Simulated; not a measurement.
Species: O. Configuration: 2s2 2p4 3p2 (not the ground configuration).

Calculated with a radial shooting solver on a logarithmic mesh with Libxc functionals: Dirac Kohn-Sham, exchange-only LDA, spin-unpolarised, spherical densities, finite nucleus; open shells are shared between the two j in proportion to 2j + 1; Fermi nuclear charge, rms radius 2.6991 fm.

Energy parts (eV):
| part | energy |
|---|---|
| total | -848.400 |
| kinetic | 849.424 |
| electron-nucleus | -2206.698 |
| Hartree | 622.026 |
| exchange | -113.152 |

Orbitals (lengths in bohr, moments of r in powers of bohr; <r^-3> diverges for s and p1/2; r(max) is where P^2 peaks; r(90%) holds 90 % of the orbital's charge):
orbital,occ.,eigenvalue (eV),r(90%),r(max),<r^2>,<r^-3>,small-component weight
2s1/2,2,-51.4695,1.47,0.7447,1.036,-,1.33e-04
2p1/2,1.33333,-39.4075,1.39,0.5944,0.8681,-,1.36e-04
2p3/2,2.66667,-39.3031,1.40,0.5954,0.8707,12.63,1.36e-04
3p1/2,0.666667,-1.9035,6.95,3.485,23.22,-,1.02e-05
3p3/2,1.33333,-1.8990,6.96,3.490,23.27,0.5511,1.02e-05

The highest occupied level is 3p3/2 at -1.899 eV. Summed over all electrons, <r^2> = 52.07 bohr^2, which gives a Langevin (diamagnetic) susceptibility term of -41.2 x 10^-6 cm^3/mol.

The calculation behind this took 0.06 s (wall time) on one thread (processor not recorded).
